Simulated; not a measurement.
**Molecular dynamics of H16CO10**

The input (input.yaml):

```yaml
crystal:
  lattice:
    - [6.738664, 0.0, 0.0]
    - [0.0, 6.738664, 0.0]
    - [0.0, 0.0, 6.738664]
  atoms:
    - { symbol: O, position: [0.78589291, 0.24053261, 0.37491013] }
    - { symbol: H, position: [0.68480273, 0.31843627, 0.45104836] }
    - { symbol: H, position: [0.73713382, 0.10328234, 0.36120779] }
    - { symbol: O, position: [0.66717811, 0.81996479, 0.72792717] }
    - { symbol: H, position: [0.62753458, 0.89178802, 0.60439241] }
    - { symbol: H, position: [0.80763503, 0.8536632, 0.75059683] }
    - { symbol: O, position: [0.09975808, 0.05579108, 0.76682122] }
    - { symbol: H, position: [0.0215334, 0.15103508, 0.84387473] }
    - { symbol: H, position: [0.14180432, 0.13137984, 0.64740088] }
    - { symbol: O, position: [0.54127005, 0.89240215, 0.35649546] }
    - { symbol: H, position: [0.47222034, 0.91455287, 0.2266503] }
    - { symbol: H, position: [0.55054452, 0.74691114, 0.36295997] }
    - { symbol: O, position: [0.16281777, 0.29512538, 0.4416558] }
    - { symbol: H, position: [0.01492275, 0.29208757, 0.40952566] }
    - { symbol: H, position: [0.23315302, 0.29779571, 0.31413295] }
    - { symbol: O, position: [0.36706444, 0.87427537, 0.99933981] }
    - { symbol: H, position: [0.4813131, 0.84807782, 0.91033555] }
    - { symbol: H, position: [0.27492202, 0.95600659, 0.91324044] }
    - { symbol: O, position: [0.52651326, 0.49322062, 0.5309095] }
    - { symbol: H, position: [0.56693404, 0.5921761, 0.63477585] }
    - { symbol: H, position: [0.38304999, 0.4588019, 0.55317866] }
    - { symbol: O, position: [0.00770221, 0.91160042, 0.20693511] }
    - { symbol: H, position: [0.06939772, 0.99761113, 0.30659217] }
    - { symbol: H, position: [0.12112734, 0.8432426, 0.14668179] }
    - { symbol: C, position: [0.65294391, 0.34129788, 1.01365821] }
    - { symbol: O, position: [0.4918932, 0.33614088, 1.07848446] }
    - { symbol: O, position: [0.81269312, 0.34834223, 0.94532959] }
basis:
  ecutwfc: 420.0
kpoints:
  mp_grid: { grid: [1, 1, 1] }
hamiltonian:
  xc: pbesol
scf:
  occupations: { method: fermi_dirac, width: 0.02 }
  lower_state_search: "off"
md:
  timestep: 0.5
  n_steps: 300
  ensemble: nvt_langevin
  temperature: 1500.0
  initial_velocities: maxwell_boltzmann
  seed: 776208
  friction: 0.02
  masses: [{ species: H, mass: 2.014 }]
```

Command:

```bash
$ dft run input.yaml --threads 1 --pin off --max-ram 3072MiB --backend cpu --events-out ev --progress --plain --runs-dir out
```

It starts from a partly relaxed structure (largest force component 0.85 eV/Å).

Output, in part (step lines):

```
md step     0: t =     0.00 fs  T =  1444.4 K  F+E_penalty+E_count = -6107.99357892 eV  E_kin = 5.041140 eV  (10 SCF iters)
md step     1: t =     0.50 fs  T =  1428.8 K  F+E_penalty+E_count = -6107.96509555 eV  E_kin = 4.986532 eV  (8 SCF iters)
md step     2: t =     1.00 fs  T =  1415.3 K  F+E_penalty+E_count = -6107.81935892 eV  E_kin = 4.939533 eV  (8 SCF iters)
md step     3: t =     1.50 fs  T =  1416.7 K  F+E_penalty+E_count = -6107.59391396 eV  E_kin = 4.944459 eV  (8 SCF iters)
md step     4: t =     2.00 fs  T =  1257.5 K  F+E_penalty+E_count = -6107.34928273 eV  E_kin = 4.388628 eV  (8 SCF iters)
md step     5: t =     2.50 fs  T =  1259.5 K  F+E_penalty+E_count = -6107.14142421 eV  E_kin = 4.395671 eV  (6 SCF iters)
md step     6: t =     3.00 fs  T =  1206.3 K  F+E_penalty+E_count = -6107.01849351 eV  E_kin = 4.209980 eV  (7 SCF iters)
md step     7: t =     3.50 fs  T =  1220.1 K  F+E_penalty+E_count = -6107.00143061 eV  E_kin = 4.258019 eV  (7 SCF iters)
[... lines left out ...]
md step   300: t =   150.00 fs  T =  1316.9 K  F+E_penalty+E_count = -6103.51255706 eV  E_kin = 4.595959 eV  (9 SCF iters)
```

The steps, from the saved trajectory:

| time (fs) | T (K) | potential energy less start (eV) |
| --- | --- | --- |
| 0.0 | 1444 | 0.000 |
| 5.0 | 1362 | 0.761 |
| 10.0 | 1074 | 2.551 |
| 15.0 | 1094 | 2.953 |
| 20.0 | 1163 | 3.042 |
| 25.0 | 1141 | 3.201 |
| 30.0 | 927 | 2.991 |
| 35.0 | 810 | 3.657 |
| 40.0 | 1064 | 3.364 |
| 45.0 | 1056 | 3.430 |
| 50.0 | 1126 | 3.630 |
| 55.0 | 1165 | 3.197 |
| 60.0 | 1168 | 3.290 |
| 65.0 | 1256 | 3.471 |
| 70.0 | 1466 | 3.573 |
| 75.0 | 1358 | 3.679 |
| 80.0 | 1076 | 4.431 |
| 85.0 | 943 | 4.305 |
| 90.0 | 1014 | 4.088 |
| 95.0 | 1143 | 4.290 |
| 100.0 | 1156 | 4.627 |
| 105.0 | 1158 | 4.526 |
| 110.0 | 1476 | 3.716 |
| 115.0 | 1246 | 4.217 |
| 120.0 | 1004 | 5.176 |
| 125.0 | 1294 | 4.941 |
| 130.0 | 1492 | 4.248 |
| 135.0 | 1434 | 4.628 |
| 140.0 | 1046 | 5.177 |
| 145.0 | 1127 | 5.095 |
| 150.0 | 1317 | 4.481 |

The run went to its last step. The mean temperature of the second half is 18 % below the set value. A run of 0.15 ps of so small a system gives no equilibrium averages. Limits of this set-up: coarse k mesh.

Mean squared displacements from the first frame to the last, about the centre of mass: O 0.57 Å², H 1.98 Å², C 0.12 Å².

Last frame:

```xyz
27
Lattice="6.7387 0.0000 0.0000 0.0000 6.7387 0.0000 0.0000 0.0000 6.7387" Properties=species:S:1:pos:R:3
O 5.442 1.445 2.248
H 5.371 0.478 2.688
H 5.721 0.944 1.474
O 5.322 5.470 5.229
H 6.075 4.880 4.801
H 5.277 6.125 4.554
O 0.935 0.900 5.959
H 0.155 1.699 6.079
H 1.187 1.243 5.067
O 3.038 6.727 2.691
H 2.479 6.412 1.973
H 2.851 6.445 3.521
O 1.062 1.658 3.538
H 0.039 1.666 3.309
H 1.804 2.132 3.040
O 2.007 5.645 6.684
H 1.758 4.741 6.332
H 1.465 6.455 6.277
O 3.169 3.194 2.699
H 3.899 2.587 2.856
H 3.549 3.826 2.042
O -0.543 5.889 1.810
H 0.293 6.342 1.772
H -0.462 5.709 0.751
C 4.132 2.212 6.526
O 3.234 2.043 7.204
O 4.965 2.456 5.680
```

Run time: 6.8 min on 1 thread of Arm Neoverse V2 (shared host), peak memory 0.37 GiB.
